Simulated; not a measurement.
# Molecular dynamics of CH7BClN

input.yaml

```yaml
crystal:
  periodic: [false, false, false]
  atoms:
    - { symbol: B, position_ang: [-0.175134, -0.274293, 0.335564] }
    - { symbol: H, position_ang: [-1.26144, 0.461675, 0.842934] }
    - { symbol: H, position_ang: [0.760394, 0.312112, 0.815784] }
    - { symbol: Cl, position_ang: [-0.373454, -0.19041, -1.477151] }
    - { symbol: "N", position_ang: [-0.473978, -1.625908, 1.022703] }
    - { symbol: H, position_ang: [-1.064009, -2.245488, 0.461158] }
    - { symbol: C, position_ang: [0.573771, -2.330164, 1.761344] }
    - { symbol: H, position_ang: [0.142293, -3.150507, 2.359301] }
    - { symbol: H, position_ang: [1.35004, -2.749191, 1.090983] }
    - { symbol: H, position_ang: [1.06404, -1.625594, 2.450429] }
    - { symbol: H, position_ang: [-1.237523, -0.423034, 1.266251] }
basis:
  gaussian: { orbitals: "6-31G*" }
hamiltonian:
  xc: pbe
  dispersion: d4
md:
  timestep: 0.5
  n_steps: 200
  ensemble: nve
  temperature: 100.0
  initial_velocities: maxwell_boltzmann
  seed: 9735
```

Run as:

```bash
$ dft run input.yaml --threads 1 --pin off --max-ram 2048MiB --backend cpu --events-out ev --progress --plain --runs-dir out
```

It starts at the highest image of a converged band. Of that band: The profile has 3 maxima (images 1, 3, 5) with wells between them (images 2, 4): this band takes more than one step, which may be the mechanism or a detour left from its start path. Neighbouring images differ by up to 1.8 eV, so the band resolves the path poorly. A vibrational analysis at the climbing image gives one clearly imaginary mode, 1221i cm⁻¹: a first-order saddle point.

Output, in part (step lines, the closing report, with atoms numbered from 0):

```
md step     0: t =     0.00 fs  T =   100.0 K  F+E_penalty+E_count = -15829.52431246 eV  E_kin = 0.116334 eV  conserved = -15829.40797846 eV  (27 SCF iters)
md step     1: t =     0.50 fs  T =    97.6 K  F+E_penalty+E_count = -15829.52152543 eV  E_kin = 0.113579 eV  conserved = -15829.40794638 eV  (30 SCF iters)
md step     2: t =     1.00 fs  T =    91.1 K  F+E_penalty+E_count = -15829.51375897 eV  E_kin = 0.105923 eV  conserved = -15829.40783603 eV  (30 SCF iters)
md step     3: t =     1.50 fs  T =    81.7 K  F+E_penalty+E_count = -15829.50277744 eV  E_kin = 0.095100 eV  conserved = -15829.40767735 eV  (31 SCF iters)
md step     4: t =     2.00 fs  T =    71.8 K  F+E_penalty+E_count = -15829.49107987 eV  E_kin = 0.083558 eV  conserved = -15829.40752154 eV  (31 SCF iters)
md step     5: t =     2.50 fs  T =    63.3 K  F+E_penalty+E_count = -15829.48110638 eV  E_kin = 0.073685 eV  conserved = -15829.40742137 eV  (31 SCF iters)
md step     6: t =     3.00 fs  T =    57.6 K  F+E_penalty+E_count = -15829.47442737 eV  E_kin = 0.067020 eV  conserved = -15829.40740726 eV  (31 SCF iters)
md step     7: t =     3.50 fs  T =    54.8 K  F+E_penalty+E_count = -15829.47127609 eV  E_kin = 0.063803 eV  conserved = -15829.40747300 eV  (31 SCF iters)
[... lines left out ...]
Total energy: -15830.77054946 eV, -581.7700872109 hartree
Atom 0 at     0.468364    -0.780421     0.027205 Å, force    -0.156005    -1.294276     0.318241 eV/Å
Atom 1 at    -6.150126     6.448916     1.359059 Å, force    -0.029956     0.022277     0.076623 eV/Å
Atom 2 at     1.316890    -0.132733     0.550429 Å, force    -0.088732     0.686416     0.105479 eV/Å
Atom 3 at    -0.536179    -0.153605    -1.338547 Å, force     0.558660    -0.401026     0.330688 eV/Å
Atom 4 at     0.347854    -2.108994     0.561300 Å, force    -0.448158     0.407061    -0.058767 eV/Å
Atom 5 at    -0.158116    -2.855718     0.070345 Å, force    -0.224399     0.468956    -0.160972 eV/Å
Atom 6 at     0.362139    -2.425568     2.004394 Å, force     0.850209    -0.124824     0.008413 eV/Å
Atom 7 at    -0.624709    -2.264810     2.447970 Å, force    -0.403807    -0.018645     0.099639 eV/Å
Atom 8 at     0.646723    -3.489318     2.180917 Å, force    -0.032445     0.340930    -0.144666 eV/Å
Atom 9 at     1.063624    -1.791173     2.591584 Å, force    -0.055389    -0.064532    -0.498070 eV/Å
Atom 10 at    -6.416975     6.647924     2.034391 Å, force     0.030023    -0.022336    -0.076608 eV/Å
Dipole moment:    -0.016741    -0.456714     0.391523 e Å
```

The steps, from the saved trajectory:

| time (fs) | T (K) | potential energy less start (eV) | conserved less start (meV/atom) |
| --- | --- | --- | --- |
| 0 | 100 | 0.000 | 0.00 |
| 3 | 58 | 0.050 | 0.05 |
| 6 | 47 | 0.061 | 0.02 |
| 9 | 34 | 0.077 | 0.05 |
| 12 | 91 | 0.011 | 0.03 |
| 15 | 175 | -0.087 | 0.04 |
| 18 | 332 | -0.270 | 0.05 |
| 21 | 578 | -0.557 | 0.01 |
| 24 | 800 | -0.814 | 0.02 |
| 27 | 986 | -1.031 | -0.01 |
| 30 | 1089 | -1.151 | 0.04 |
| 33 | 1198 | -1.278 | -0.01 |
| 36 | 1205 | -1.285 | 0.03 |
| 39 | 1190 | -1.268 | 0.02 |
| 42 | 1181 | -1.257 | 0.05 |
| 45 | 1256 | -1.344 | 0.03 |
| 48 | 1337 | -1.438 | 0.01 |
| 51 | 1362 | -1.468 | 0.02 |
| 54 | 1350 | -1.454 | 0.03 |
| 57 | 1354 | -1.459 | 0.04 |
| 60 | 1395 | -1.506 | 0.03 |
| 63 | 1437 | -1.555 | 0.02 |
| 66 | 1437 | -1.555 | 0.01 |
| 69 | 1396 | -1.508 | 0.03 |
| 72 | 1370 | -1.477 | 0.04 |
| 75 | 1394 | -1.505 | 0.02 |
| 78 | 1392 | -1.503 | 0.02 |
| 81 | 1347 | -1.450 | 0.01 |
| 84 | 1278 | -1.370 | 0.04 |
| 87 | 1271 | -1.362 | 0.02 |
| 90 | 1259 | -1.348 | 0.03 |
| 93 | 1228 | -1.312 | 0.02 |
| 96 | 1181 | -1.257 | 0.03 |
| 99 | 1169 | -1.243 | 0.03 |

The run went to its last step. The conserved energy stayed within 0.06 meV per atom of its start (net change 0.023 meV per atom), so the integration is sound. The kinetic energy rose, since the run started high on the potential surface and went downhill. It ends in pieces (CH5BClN + H2), so much of that is their flight and rotation, not heat. A run of 0.1 ps of so small a system gives no equilibrium averages. The orbitals stay closed-shell, which can raise the energy where a bond breaks towards radicals; this wasn't checked here.

Between its relaxed ends the band would form H2–H11 and break B1–H2, N5–H11. These pairs go: H2–H11 0.98 → 0.75 Å, B1–H2 1.41 → 9.89 Å, N5–H11 1.45 → 11.16 Å. In the last frame they stand as after the step (other bonds may differ from the relaxed reactants and products). Also parted: B1–H11 1.42 → 10.33 Å. It ends as CH5BClN + H2. Pairs count as bonded within 1.25 times the sum of covalent radii (0.12 Å more for H–H).

Last frame:

```xyz
11
Properties=species:S:1:pos:R:3
B 0.468 -0.780 0.027
H -6.150 6.449 1.359
H 1.317 -0.133 0.550
Cl -0.536 -0.154 -1.339
N 0.348 -2.109 0.561
H -0.158 -2.856 0.070
C 0.362 -2.426 2.004
H -0.625 -2.265 2.448
H 0.647 -3.489 2.181
H 1.064 -1.791 2.592
H -6.417 6.648 2.034
```

The run took 8.3 min on 1 thread of Arm Neoverse V1, with other jobs on the host, peak memory 0.12 GiB.
